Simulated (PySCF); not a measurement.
Cartesian coordinates in Å; atom numbers follow the order of the lines, from 1:
```xyz
20

C    -2.7974   -1.1898   -0.4076
Si   -1.7785    0.3582   -0.5844
C    -1.9448    1.5784    0.8104
N    -0.0450   -0.1767   -0.5773
N     0.3534   -1.2534   -1.2398
C     1.6631   -1.2924   -1.0489
C     2.0404   -0.1898   -0.2462
Si    3.7106    0.3475    0.4020
N     0.9227    0.4911    0.0260
H    -2.6160   -1.6643    0.5688
H    -3.8719   -0.9632   -0.4906
H    -2.5277   -1.9080   -1.1962
H    -2.0050    1.0037   -1.9105
H    -1.1767    2.3605    0.7229
H    -2.9384    2.0527    0.7944
H    -1.8106    1.0781    1.7812
H     2.2760   -2.0834   -1.4777
H     3.7510    0.2741    1.8928
H     4.0177    1.7456   -0.0207
H     4.7445   -0.5746   -0.1572
```

Calculated, not measured (PySCF 2.14): σ from GIAO-B97-2/pcSseg-1, geometry from PBE0-D3(BJ)/def2-SVP. In vacuum, a single conformation, no relativistic terms, rapidly exchanging positions averaged.

References, each an isolated molecule treated in the same way: 13C (σref 183.69) and 1H (σref 31.38) and 29Si (σref 357.41) against TMS; 15N (σref 262.91) against NH3.

| atoms | nucleus | count | δ (ppm) |
| --- | --- | --- | --- |
| H13 | 1H | 1 | 5.11 |
| C1/C3 | 13C | 2 | -2.4 |
| N5 | 15N | 1 | ? |
| N4 | 15N | 1 | ? |
| Si2 | 29Si | 1 | 5.2 |
| H10/H11/H12/H14/H15/H16 | 1H | 6 | 0.74 |
| C6 | 13C | 1 | 145.8 |
| C7 | 13C | 1 | 137.4 |
| N9 | 15N | 1 | 384.0 |
| H18/H19/H20 | 1H | 3 | ? |
| Si8 | 29Si | 1 | ? |
| H17 | 1H | 1 | 7.89 |

Q: Fill in the missing shifts.

A: 
- H18/H19/H20: 4.43 ppm, hydrogen on a silicon bonded to C
- Si8: -78.1 ppm, silicon bonded to C, 3 H
- N5: 364.1 ppm, pyridine-type nitrogen of an azole
- N4: 294.2 ppm, pyrrole-type ring nitrogen

Shifts are as computed. Against solution values, carbons near 30 ppm lie about +1 ppm off and those near 130 ppm about +2 ppm (rms about the fit 1.9 ppm; single classes can miss by 10 ppm). Of 1328 compounds with measured shifts, 309 miss one by over three times the rms of a fit or turn the order of signals round; such compounds aren't used in these exercises. Signals without a measured value on file couldn't be tested in this way. Experimental scales use liquid or dissolved standards, which lie at an offset from isolated NH3 (liquid NH3: subtract about 20 ppm). Unscaled 15N shifts of sp2 nitrogen often come out too high even then, by a few to some tens of ppm.

Time and hardware: the B97-2/pcSseg-1 NMR shielding run behind this (20 atoms in its input) needed 38 s (wall time) on one thread of Arm Neoverse V1, with a peak memory of 0.97 GiB. The host was shared, so the time is rough.
